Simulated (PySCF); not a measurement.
Caution: the highest occupied level lies above zero, as is common for anions with approximate functionals because of self-interaction error; the orbital is then confined by the finite basis, so its energy depends on the basis.

Cartesian coordinates (Å):
```xyz
4

B     -0.8356     0.2440     0.3175
S      0.8528     0.5729    -0.3185
H     -1.6724    -0.4294    -0.2382
H      1.6552    -0.3875     0.2392
```
Charge -1, spin multiplicity 3.

Problem. Give the highest occupied spin orbital and total energy at the level PySCF with PBE0-D3(BJ)/def2-TZVPD.

Solution. 
```json
{
 "highest_occupied_spin_orbital": "1.13 eV",
 "total_energy": "-424.0260 Ha"
}
```
